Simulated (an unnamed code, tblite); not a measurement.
Spin states of cis-Fe(H2O)2(hfac)2 (C10H6F12FeO6), formally d⁶, each relaxed with PBE-D4/def2-SVP in the unnamed code. Electronic energies in the gas phase.

The 6-31G sets use Cartesian d functions. The xTB rows come from tblite. B3LYP takes the VWN-RPA correlation. Correlated methods freeze 33 core orbitals; core or outer-core shells of Fe are correlated, in sets that lack core-valence functions. The rows differ in basis, and correlated rows in double-zeta sets carry the largest basis error. Single mean-field runs in def2-TZVP are fitted with def2-universal-jkfit. The name describes the quintet; other states may take another shape.

Singlet geometry:

Cartesian coordinates in Å:
```
Fe 0.3529 -0.7024 -0.5960
O 1.9045 -2.0258 -0.5197
H 1.8947 -2.5209 -1.3644
H 1.5349 -2.6628 0.1325
O -0.0954 -1.4267 -2.4607
H 0.2578 -0.6533 -2.9595
H -1.0604 -1.4089 -2.6179
O 0.8379 -0.0530 1.0837
C 1.5678 0.9905 1.2204
C 1.7538 1.3902 2.6901
F 2.2781 0.3651 3.3944
F 0.5650 1.7082 3.2447
F 2.5759 2.4539 2.8298
C 2.1780 1.7563 0.2098
C 2.0470 1.4492 -1.1529
C 2.7715 2.2903 -2.2061
F 1.8900 2.7953 -3.0971
F 3.6506 1.5243 -2.8944
F 3.4534 3.3196 -1.6632
O 1.3618 0.4871 -1.6543
H 2.7854 2.6201 0.5000
O -0.5604 -2.0930 0.2899
C -1.7406 -1.9539 0.7740
C -2.2443 -3.1953 1.5137
F -2.3210 -4.2475 0.6623
F -3.4672 -3.0107 2.0542
F -1.3943 -3.5366 2.5050
C -2.5623 -0.8196 0.6567
C -2.1716 0.3196 -0.0688
C -3.1332 1.5063 -0.1977
F -3.4106 1.7424 -1.5014
F -2.5807 2.6237 0.3147
F -4.3041 1.2875 0.4403
O -1.0659 0.5099 -0.6943
H -3.5489 -0.8291 1.1323
```

Triplet geometry:

```
atom   x (Å)   y (Å)   z (Å)
 Fe1   0.733  -0.555   0.469
  O2   1.964  -2.203   0.628
  H3   2.200  -2.080   1.578
  H4   2.758  -1.903   0.135
  O5   1.441  -0.772   2.831
  H6   0.490  -1.005   2.941
  H7   1.566   0.061   3.319
  O8  -0.114  -0.987  -1.352
  C9  -1.332  -1.315  -1.445
 C10  -1.861  -1.359  -2.894
 F11  -1.171  -2.268  -3.613
 F12  -1.701  -0.155  -3.477
 F13  -3.172  -1.684  -2.960
 C14  -2.220  -1.647  -0.392
 C15  -1.821  -1.702   0.947
 C16  -2.805  -2.185   2.022
 F17  -2.901  -1.266   3.009
 F18  -2.360  -3.334   2.577
 F19  -4.039  -2.406   1.531
 O20  -0.663  -1.423   1.429
 H21  -3.251  -1.921  -0.639
 O22   2.229   0.211  -0.310
 C23   2.288   1.428  -0.742
 C24   3.627   1.769  -1.393
 F25   4.630   1.648  -0.491
 F26   3.650   3.028  -1.876
 F27   3.892   0.924  -2.410
 C28   1.286   2.400  -0.615
 C29   0.096   2.144   0.087
 C30  -0.918   3.268   0.313
 F31  -1.015   3.553   1.632
 F32  -2.140   2.899  -0.119
 F33  -0.570   4.403  -0.332
 O34  -0.254   1.032   0.634
 H35   1.460   3.400  -1.025
```

Quintet geometry:

```csv
atom,x (Å),y (Å),z (Å)
Fe1,0.2095,0.0225,-0.5292
O2,1.1371,-0.8165,-2.3827
H3,1.1741,0.0267,-2.8827
H4,0.3097,-1.2274,-2.7166
O5,0.4920,1.8662,-1.9251
H6,1.2615,2.1333,-1.3683
H7,-0.1753,2.5664,-1.7972
O8,0.6853,-1.4489,0.6929
C9,1.7357,-1.5980,1.3946
C10,1.7425,-2.8799,2.2474
F11,1.6551,-3.9662,1.4531
F12,0.6857,-2.8874,3.0838
F13,2.8657,-2.9951,2.9903
C14,2.8397,-0.7193,1.4589
C15,2.8816,0.4730,0.7237
C16,4.1032,1.3970,0.8390
F17,3.7170,2.6321,1.2260
F18,4.7068,1.5150,-0.3650
F19,5.0160,0.9460,1.7224
O20,1.9831,0.9083,-0.0798
H21,3.6819,-0.9708,2.1121
O22,-1.3748,-0.5761,-1.6821
C23,-2.6184,-0.3891,-1.4541
C24,-3.5437,-1.0845,-2.4678
F25,-3.2623,-0.6527,-3.7178
F26,-4.8498,-0.8464,-2.2285
F27,-3.3469,-2.4184,-2.4379
C28,-3.1805,0.3687,-0.4147
C29,-2.3754,1.0142,0.5482
C30,-3.0466,1.8384,1.6626
F31,-2.6662,3.1324,1.5658
F32,-2.6734,1.3839,2.8730
F33,-4.3949,1.7963,1.5932
O34,-1.1050,1.0028,0.6067
H35,-4.2701,0.4534,-0.3443
```

Run but left out: HF/6-31G, BHLYP-D4/def2-TZVP (singlet: restricted singlet, unstable in another Hartree–Fock run and untested here); HF/def2-SVP, MP2/def2-SVP (singlet: restricted singlet, unstable towards broken spin symmetry).

Only these spin states were relaxed.

(1) Estimate which spin state lies lowest at each of these levels, and by how much: GFN1-xTB; GFN2-xTB; PBE-D4/def2-TZVP; revPBE-D4/def2-TZVP; r2SCAN-D4/def2-TZVP; B97M-V/def2-TZVP; B3LYP-D4/6-31G; PBE0-D4/def2-TZVP; RPA@PBE/def2-SVP.

Results:

(1) 
```tsv
level	triplet − singlet (kcal/mol)	quintet − singlet (kcal/mol)	lowest of these	remarks
GFN1-xTB	25.2	57.2	singlet	–
GFN2-xTB	30.2	65.7	singlet	–
PBE-D4/def2-TZVP	6.5	-0.9	quintet	restricted SCF unstable in HF (singlet), spin-contaminated (⟨S²⟩ 2.13) (triplet)
revPBE-D4/def2-TZVP	5.4	-3.8	quintet	restricted SCF unstable in HF (singlet), spin-contaminated (⟨S²⟩ 2.13) (triplet)
r2SCAN-D4/def2-TZVP	5.6	-12.2	quintet	restricted SCF unstable in HF (singlet), spin-contaminated (⟨S²⟩ 2.17) (triplet), spin-contaminated (⟨S²⟩ 6.14) (quintet)
B97M-V/def2-TZVP	10.4	-5.2	quintet	restricted SCF unstable in HF (singlet)
B3LYP-D4/6-31G	1.2	-17.9	quintet	restricted SCF unstable in HF (singlet)
PBE0-D4/def2-TZVP	-1.1	-26.2	quintet	restricted SCF unstable in HF (singlet)
RPA@PBE/def2-SVP	7.0	-16.6	quintet	restricted SCF unstable in HF (singlet), spin-contaminated (⟨S²⟩ 2.13) (triplet)
```

Change of the quintet − singlet gap on mixing in exact exchange, in kcal/mol: PBE to PBE0 (25 % exact exchange) -25.3. The xTB methods have no term that favours high spin, so they put low spin too low.

Time and hardware: 30 timed runs behind this (inputs of 35 atoms) needed 1 to 2 threads of AMD EPYC 7R13, plus one NVIDIA H100 GPU for 24 of the runs. For example: PBE-D4/def2-TZVP single point in the unnamed code (3 runs), 8.5 to 14 s each on one NVIDIA H100 GPU, with 2 threads; r2SCAN-D4/def2-TZVP single point in the unnamed code (3 runs), 11 to 21 s each on one NVIDIA H100 GPU, with 2 threads; B3LYP-D4/6-31G single point in the unnamed code (3 runs), 6 to 18 s each on one NVIDIA H100 GPU, with 2 threads; B97M-V/def2-TZVP single point in the unnamed code (3 runs), 15 to 30 s each on one NVIDIA H100 GPU, with 2 threads; PBE-D4/def2-SVP relaxation in the unnamed code (3 runs), 80 s to 3.1 min each on one NVIDIA H100 GPU, with 2 threads. The hosts and some GPUs were shared, so the times are rough. The unnamed code was a development build.
